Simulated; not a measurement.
Reactions of `CCCC(O)CC`.

Calculated with an electronic-structure code (gas phase, PBE0-D4/def2-TZVP geometries, no zero-point term in ΔE). CCSD(T)/CBS is the MP2 limit (def2-TZVPP, def2-QZVPP) plus CCSD(T) − MP2 in def2-TZVPP, frozen cores. This one scheme is used for every species. Triplets are unrestricted, without spin–orbit coupling. One conformer a species, not always the lowest.

(1) Order these by ΔE at CCSD(T)/CBS, lowest first. (An estimate is asked.)
A. `CCCC(O)CC` + H–F → `CCF` + `CCC(C)O`
B. `CCCC(O)CC` + H₂ → `CCC(C)O` + `CC`
C. `CCCC(O)CC` + CH₄ → `CCCC(C)CC` + H₂O
D. `CCCC(O)CC` → `[CH2]` (triplet) + `CCCC(C)O`
E. `CCCC(O)CC` + CH₄ → `CCC(O)CC` + `CC`
F. `CCCC(O)CC` → `CCC(C)(O)CC`
G. `CCCC(O)CC` + H₂ → `CCCCO` + `CC`
H. `CCCC(O)CC` + `O[Si](O)(O)O` → `CCO[Si](O)(O)O` + `CCCCO`

Largest T1 diagnostic: 0.011, for `[CH2]` (triplet).

Results:

(1) B (-14.2 kcal/mol), G (-10.2 kcal/mol), C (-6.7 kcal/mol), F (-3.2 kcal/mol), E (+2.2 kcal/mol), A (+9.9 kcal/mol), H (+14.4 kcal/mol), D (+104.2 kcal/mol).

Wall times of runs on species here: PBE0-D4/def2-TZVP vibrational analysis (10 runs), 0.15 s to 4.1 min each. They ran on 2 to 4 threads of various AMD EPYC, Arm Neoverse and Intel Xeon processors (where recorded). Some shared hosts; development build.
